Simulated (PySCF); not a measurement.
The molecule is neutral, closed-shell propynylsilanol (`CC#C[SiH2]O`).

The numbers are results of PBE-D3(BJ)/def2-TZVPD // CAM-B3LYP-D3(BJ)/def2-TZVPD run with PySCF 2.14.0, not measurements.

```python
import json, numpy as np
from pyscf import gto, dft
from fastk import lowrank_exchange
atoms = """
C      2.429810     0.139780     0.566130
C      1.010780    -0.055240     0.330780
C     -0.165880    -0.218060     0.139360
Si    -1.940580    -0.476360    -0.156760
O     -2.711120     0.936670    -0.488600
H      2.765760     1.083100     0.134650
H      3.010920    -0.665220     0.115550
H      2.645890     0.159760     1.634630
H     -2.590670    -1.007300     1.051760
H     -2.078870    -1.434160    -1.273990
H     -2.356350     1.513830    -1.167090
"""
def scf(charge, spin, dm0=None):
    mol = gto.M(atom=atoms, basis='def2-tzvpd', ecp={}, charge=charge, spin=spin, verbose=4, max_memory=1540)
    mf = dft.KS(mol, xc='pbe').density_fit(auxbasis="def2-universal-jkfit")
    mf.disp = 'd3bj'
    mf.grids.level = 3
    mf.conv_tol = 1e-8
    mf.max_cycle = 60
    mf.kernel(dm0)
    if not mf.converged:
        mf = mf.newton().run(mf.mo_coeff, mf.mo_occ).undo_soscf()
    return mf
mf = scf(0, 0)
lowrank_exchange(mf)  # same exchange matrices as the stock routine, built faster for response steps
e, occ = np.ravel(mf.mo_energy), np.ravel(mf.mo_occ)
ev = 27.211386245988
occupied, empty = np.sort(e[occ > 0]) * ev, np.sort(e[occ == 0]) * ev
print("highest occupied levels (eV):", np.round(occupied[-6:], 3))
print("lowest empty levels (eV):", np.round(empty[:6], 3))
res = dict(converged=bool(mf.converged), energy=mf.e_tot, dispersion=float(mf.get_dispersion()) if mf.do_disp() else 0.0, nlc=bool(mf.do_nlc()), nao=mf.mol.nao, cycles=mf.cycles,
           occupied=occupied[-8:].tolist(), empty=empty[:8].tolist(), dipole=mf.dip_moment().tolist(), s2=float(mf.spin_square()[0]),
           mulliken=mf.mulliken_pop(verbose=3)[1].tolist(), meta_lowdin=mf.mulliken_meta(verbose=3)[1].tolist())
mf.grids = dft.gen_grid.Grids(mf.mol).set(level=1).build()  # coarser grid for the response steps
res["stable_to_uks"] = bool(mf.stability(internal=False, external=True, return_status=True)[3])
for singlet, n in ((True, 6), (False, 3)):
    td = mf.TDA(); td.singlet = singlet; td.nstates = n; td.conv_tol = 1e-4; td.kernel(); td.analyze(verbose=3)
    res["singlets" if singlet else "triplets"] = dict(e=(td.e * ev).tolist(), converged=np.ravel(td.converged).tolist(), f=td.oscillator_strength().tolist() if singlet else None)
json.dump(res, open("result.json", "w"))
```

Output (fastk is a local helper that only speeds up exchange builds; the second block of atomic charges is the meta-Löwdin one):

```
nuclear repulsion = 195.405717841504
number of shells = 98
number of NR pGTOs = 346
number of NR cGTOs = 248
basis = def2-tzvpd
ecp = {}

******** <class 'pyscf.df.df_jk.DFRKS'> ********
method = DFRKS
initial guess = minao
damping factor = 0
level_shift factor = 0
DIIS = <class 'pyscf.scf.diis.CDIIS'>
diis_start_cycle = 1
diis_space = 8
diis_damp = 0
SCF conv_tol = 1e-08
SCF conv_tol_grad = None
SCF max_cycles = 60
direct_scf = False
XC library pyscf.dft.libxc version 7.1.2
    S. Lehtola, C. Steigemann, M. J. T. Oliveira, and M. A. L. Marques,  SoftwareX 7, 1–5 (2018)
XC functionals = pbe
    J. P. Perdew, K. Burke, and M. Ernzerhof,  Phys. Rev. Lett. 77, 3865 (1996)
    J. P. Perdew, K. Burke, and M. Ernzerhof,  Phys. Rev. Lett. 78, 1396 (1997)
    J. P. Perdew, K. Burke, and M. Ernzerhof,  Phys. Rev. Lett. 77, 3865 (1996)
    J. P. Perdew, K. Burke, and M. Ernzerhof,  Phys. Rev. Lett. 78, 1396 (1997)
radial grids:
    Treutler-Ahlrichs [JCP 102, 346 (1995); DOI:10.1063/1.469408] (M4) radial grids

becke partition: Becke, JCP 88, 2547 (1988); DOI:10.1063/1.454033
grids dens level: 3
symmetrized grids: False
small_rho_cutoff = 0
Initial guess from minao.
tot grids = 134464
Calc dispersion correction with DFTD3.
Parameters: xc=pbe, version=d3bj, atm=False
init E= -482.644446026782

WARN: 1 small eigenvectors of overlap matrix removed because of linear dependency between AOs.

  HOMO = -0.324437153472139  LUMO = -0.100967682115295  gap/eV = 6.08091
cycle= 1 E= -482.157882973839  delta_E= 0.487  |g|= 0.968  |ddm|= 9.67
  HOMO = -0.0888117929623452  LUMO = -0.00468185397261969  gap/eV = 2.28929
cycle= 2 E= -481.471984066947  delta_E= 0.686  |g|= 2.03  |ddm|= 2.06
  HOMO = -0.214201617209106  LUMO = -0.0446126277642859  gap/eV = 4.61475
cycle= 3 E= -482.314315384195  delta_E= -0.842  |g|= 0.328  |ddm|= 1.36
  HOMO = -0.251549607984492  LUMO = -0.0521700563427147  gap/eV = 5.42539
cycle= 4 E= -482.335580099648  delta_E= -0.0213  |g|= 0.15  |ddm|= 0.397
  HOMO = -0.244358911513302  LUMO = -0.0475501773997972  gap/eV = 5.35544
cycle= 5 E= -482.336951219988  delta_E= -0.00137  |g|= 0.14  |ddm|= 0.186
  HOMO = -0.240287403355515  LUMO = -0.0457710124454296  gap/eV = 5.29306
cycle= 6 E= -482.341738013067  delta_E= -0.00479  |g|= 0.0185  |ddm|= 0.0833
  HOMO = -0.241401152256153  LUMO = -0.0464186001652328  gap/eV = 5.30575
cycle= 7 E= -482.341835376298  delta_E= -9.74e-05  |g|= 0.0051  |ddm|= 0.0239
  HOMO = -0.241024269772367  LUMO = -0.0462871778766831  gap/eV = 5.29907
cycle= 8 E= -482.341841307377  delta_E= -5.93e-06  |g|= 0.00148  |ddm|= 0.00567
  HOMO = -0.241053323265567  LUMO = -0.0462995485011655  gap/eV = 5.29952
cycle= 9 E= -482.341841802506  delta_E= -4.95e-07  |g|= 0.000241  |ddm|= 0.0021
  HOMO = -0.241059138178542  LUMO = -0.0463081463728754  gap/eV = 5.29944
cycle= 10 E= -482.341841817063  delta_E= -1.46e-08  |g|= 4.98e-05  |ddm|= 0.000373
  HOMO = -0.241060230708567  LUMO = -0.046308442858836  gap/eV = 5.29947
cycle= 11 E= -482.341841817662  delta_E= -5.99e-10  |g|= 1.62e-05  |ddm|= 8.67e-05
  HOMO = -0.241058135099481  LUMO = -0.0463074362969176  gap/eV = 5.29944
Extra cycle  E= -482.341841817664  delta_E= -2.05e-12  |g|= 1.66e-05  |ddm|= 4.55e-05
converged SCF energy = -482.341841817664
highest occupied levels (eV): [-9.485 -9.177 -8.203 -7.349 -6.722 -6.56 ]
lowest empty levels (eV): [-1.26  -0.589 -0.378  0.14   0.482  0.724]
Calc dispersion correction with DFTD3.
Parameters: xc=pbe, version=d3bj, atm=False
Dipole moment(X, Y, Z, Debye):  2.53923,  0.59117, -0.54443
 ** Mulliken atomic charges  **
charge of    0C =     -0.79942
charge of    1C =      0.46604
charge of    2C =     -0.21298
charge of    3Si =      0.06267
charge of    4O =     -0.41640
charge of    5H =      0.22328
charge of    6H =      0.22760
charge of    7H =      0.22701
charge of    8H =     -0.03655
charge of    9H =     -0.02758
charge of   10H =      0.28633
 ** Mulliken atomic charges  **
charge of    0C =     -0.35529
charge of    1C =      0.01418
charge of    2C =     -0.35947
charge of    3Si =      0.85201
charge of    4O =     -0.72943
charge of    5H =      0.15084
charge of    6H =      0.15057
charge of    7H =      0.15084
charge of    8H =     -0.10085
charge of    9H =     -0.12219
charge of   10H =      0.34878
tot grids = 41968
rhf_real2complex: lowest eigs of H = [0.67074414 0.67145383 0.6717887 ]
<class 'pyscf.df.df_jk.DFRKS'> wavefunction is stable in the real -> complex stability analysis
rhf_external: lowest eigs of H = [0.28758127 0.29786382 0.29934107]
<class 'pyscf.df.df_jk.DFRKS'> wavefunction is stable in the RHF/RKS -> UHF/UKS stability analysis

******** <class 'pyscf.tdscf.rks.TDA'> for <class 'pyscf.df.df_jk.DFRKS'> ********
nstates = 6 singlet
deg_eia_thresh = 1.000e-03
wfnsym = None
conv_tol = 0.0001
eigh lindep = 1e-12
eigh level_shift = 0
eigh max_cycle = 100

Excitation energies (eV)
[5.3498058  5.76832485 6.16425351 6.1864532  6.22981811 6.35488238]

** Singlet excitation energies and oscillator strengths **
Excited State   1:      5.34981 eV    231.75 nm  f=0.0003
Excited State   2:      5.76832 eV    214.94 nm  f=0.0338
Excited State   3:      6.16425 eV    201.13 nm  f=0.0041
Excited State   4:      6.18645 eV    200.41 nm  f=0.0013
Excited State   5:      6.22982 eV    199.02 nm  f=0.0002
Excited State   6:      6.35488 eV    195.10 nm  f=0.0120

******** <class 'pyscf.tdscf.rks.TDA'> for <class 'pyscf.df.df_jk.DFRKS'> ********
nstates = 3 triplet
deg_eia_thresh = 1.000e-03
wfnsym = None
conv_tol = 0.0001
eigh lindep = 1e-12
eigh level_shift = 0
eigh max_cycle = 100

Excitation energies (eV)
[4.84870974 5.03734412 5.27189731]

** Triplet excitation energies and oscillator strengths **
Excited State   1:      4.84871 eV    255.71 nm  f=0.0000
Excited State   2:      5.03734 eV    246.13 nm  f=0.0000
Excited State   3:      5.27190 eV    235.18 nm  f=0.0000
```

Cost: around 3 core-minutes (rough).
